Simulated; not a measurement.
Born–Oppenheimer molecular dynamics of BBrFH₃O (7 atoms, charge 0, multiplicity 1). It starts at the highest image of a converged band, a first-order saddle point between two minima.

Level of theory: RHF/def2-SVP.

```json
{
  "ensemble": "NVE (velocity Verlet)",
  "time step": "0.5 fs",
  "steps asked": "200",
  "starting velocities drawn for": "100 K",
  "seed": "2332"
}
```

Frames 1 fs apart, positions in Å, forces in eV/Å.

Velocities at 0.0 fs (Å/ps):

```
B -2.73 0.52 6.18
O 1.82 0.75 -2.47
H 2.60 5.76 0.41
H -0.56 -2.07 13.52
F -0.45 -0.82 -2.20
Br -0.03 0.04 0.12
H 9.24 -9.06 -9.03
```

```xyz
7
Properties=species:S:1:pos:R:3:forces:R:3 time_fs=0.0 energy_less_start_eV=0.000 T=100
B 0.017 -0.044 0.109 0.00 0.00 0.02
O -0.102 0.011 1.571 -0.01 -0.02 -0.03
H -0.989 -0.158 1.883 0.00 0.01 0.00
H 1.094 -0.120 -0.359 0.00 0.00 0.00
F -1.091 -0.355 -0.489 0.00 0.00 0.00
Br 0.127 2.666 0.684 0.00 0.00 0.00
H 0.081 1.055 1.675 0.00 0.01 0.00
7
Properties=species:S:1:pos:R:3:forces:R:3 time_fs=1.0 energy_less_start_eV=0.003 T=96
B 0.014 -0.043 0.116 0.00 -0.06 -0.28
O -0.101 0.012 1.569 -0.06 -0.20 0.11
H -0.987 -0.152 1.883 -0.04 0.02 0.03
H 1.093 -0.122 -0.345 0.01 0.01 -0.04
F -1.092 -0.356 -0.491 0.08 0.03 0.09
Br 0.127 2.666 0.684 0.00 0.01 -0.02
H 0.091 1.047 1.667 0.01 0.19 0.11
7
Properties=species:S:1:pos:R:3:forces:R:3 time_fs=2.0 energy_less_start_eV=0.010 T=84
B 0.011 -0.043 0.121 0.00 -0.13 -0.57
O -0.099 0.013 1.566 -0.13 -0.35 0.27
H -0.985 -0.146 1.884 -0.06 0.04 0.06
H 1.093 -0.124 -0.332 0.01 0.01 -0.09
F -1.092 -0.357 -0.493 0.15 0.05 0.17
Br 0.127 2.666 0.684 0.01 0.02 -0.03
H 0.100 1.040 1.659 0.02 0.35 0.20
7
Properties=species:S:1:pos:R:3:forces:R:3 time_fs=3.0 energy_less_start_eV=0.019 T=70
B 0.008 -0.043 0.127 0.02 -0.20 -0.82
O -0.097 0.013 1.564 -0.22 -0.44 0.43
H -0.983 -0.140 1.885 -0.05 0.05 0.07
H 1.092 -0.126 -0.320 0.02 0.02 -0.13
F -1.093 -0.357 -0.495 0.20 0.08 0.24
Br 0.127 2.666 0.684 0.01 0.03 -0.04
H 0.110 1.036 1.653 0.03 0.45 0.25
7
Properties=species:S:1:pos:R:3:forces:R:3 time_fs=4.0 energy_less_start_eV=0.027 T=58
B 0.006 -0.042 0.132 0.05 -0.27 -1.02
O -0.096 0.013 1.562 -0.31 -0.43 0.61
H -0.982 -0.133 1.887 -0.02 0.07 0.06
H 1.092 -0.127 -0.309 0.01 0.03 -0.17
F -1.093 -0.358 -0.497 0.24 0.10 0.29
Br 0.127 2.666 0.684 0.01 0.03 -0.02
H 0.120 1.037 1.649 0.01 0.47 0.25
7
Properties=species:S:1:pos:R:3:forces:R:3 time_fs=5.0 energy_less_start_eV=0.033 T=49
B 0.003 -0.042 0.135 0.10 -0.33 -1.14
O -0.094 0.013 1.560 -0.37 -0.34 0.76
H -0.981 -0.125 1.890 0.02 0.07 0.05
H 1.092 -0.129 -0.300 0.00 0.04 -0.20
F -1.093 -0.359 -0.499 0.25 0.12 0.32
Br 0.127 2.666 0.684 0.02 0.03 0.00
H 0.130 1.042 1.648 -0.01 0.41 0.21
7
Properties=species:S:1:pos:R:3:forces:R:3 time_fs=6.0 energy_less_start_eV=0.036 T=44
B 0.000 -0.043 0.138 0.16 -0.38 -1.18
O -0.093 0.013 1.559 -0.39 -0.18 0.88
H -0.980 -0.117 1.893 0.03 0.06 0.04
H 1.092 -0.130 -0.292 -0.02 0.05 -0.23
F -1.093 -0.360 -0.500 0.24 0.13 0.33
Br 0.127 2.666 0.684 0.03 0.02 0.04
H 0.140 1.051 1.648 -0.05 0.30 0.12
7
Properties=species:S:1:pos:R:3:forces:R:3 time_fs=7.0 energy_less_start_eV=0.038 T=41
B -0.002 -0.043 0.140 0.23 -0.43 -1.15
O -0.092 0.012 1.558 -0.37 0.00 0.94
H -0.978 -0.108 1.896 0.03 0.04 0.03
H 1.091 -0.130 -0.287 -0.04 0.07 -0.25
F -1.093 -0.360 -0.502 0.21 0.13 0.32
Br 0.127 2.666 0.684 0.04 0.01 0.09
H 0.149 1.063 1.650 -0.09 0.18 0.01
7
Properties=species:S:1:pos:R:3:forces:R:3 time_fs=8.0 energy_less_start_eV=0.039 T=39
B -0.004 -0.044 0.140 0.30 -0.46 -1.04
O -0.091 0.012 1.558 -0.32 0.16 0.94
H -0.977 -0.099 1.900 0.00 0.02 0.03
H 1.091 -0.130 -0.284 -0.05 0.07 -0.26
F -1.092 -0.361 -0.503 0.16 0.13 0.29
Br 0.127 2.666 0.685 0.05 -0.01 0.15
H 0.157 1.077 1.652 -0.13 0.09 -0.10
7
Properties=species:S:1:pos:R:3:forces:R:3 time_fs=9.0 energy_less_start_eV=0.039 T=39
B -0.006 -0.046 0.140 0.37 -0.49 -0.87
O -0.091 0.012 1.559 -0.26 0.29 0.88
H -0.975 -0.090 1.903 -0.04 -0.01 0.03
H 1.090 -0.129 -0.283 -0.06 0.08 -0.27
F -1.092 -0.361 -0.504 0.08 0.12 0.25
Br 0.127 2.666 0.685 0.06 -0.02 0.21
H 0.165 1.091 1.653 -0.15 0.03 -0.21
7
Properties=species:S:1:pos:R:3:forces:R:3 time_fs=10.0 energy_less_start_eV=0.038 T=42
B -0.008 -0.048 0.139 0.43 -0.50 -0.66
O -0.091 0.011 1.560 -0.21 0.37 0.76
H -0.974 -0.081 1.908 -0.06 -0.04 0.02
H 1.088 -0.127 -0.286 -0.05 0.08 -0.27
F -1.092 -0.361 -0.505 0.00 0.10 0.20
Br 0.127 2.666 0.685 0.07 -0.03 0.26
H 0.171 1.106 1.652 -0.17 0.02 -0.30
7
Properties=species:S:1:pos:R:3:forces:R:3 time_fs=11.0 energy_less_start_eV=0.033 T=49
B -0.009 -0.050 0.138 0.47 -0.51 -0.42
O -0.090 0.011 1.561 -0.17 0.39 0.60
H -0.973 -0.072 1.912 -0.06 -0.06 0.00
H 1.086 -0.125 -0.290 -0.05 0.08 -0.25
F -1.091 -0.362 -0.506 -0.09 0.08 0.14
Br 0.127 2.666 0.685 0.08 -0.04 0.31
H 0.175 1.121 1.648 -0.18 0.05 -0.37
```

Of the whole run (100 fs, mean temperature of the second half 1727 K): The conserved energy stayed within 0.69 meV per atom of its start (net change -0.45 meV per atom), so the integration is sound. The kinetic energy rose, since the run started high on the potential surface and went downhill. It ends in pieces (BFH2O + BrH), so much of that is their flight and rotation, not heat. A run of 0.1 ps of so small a system gives no equilibrium averages. The orbitals stay closed-shell, which can raise the energy where a bond breaks towards radicals; this wasn't checked here.

Time of the run: 4.5 min on 1 thread of Arm Neoverse V2, on a shared host, peak memory 0.17 GiB.
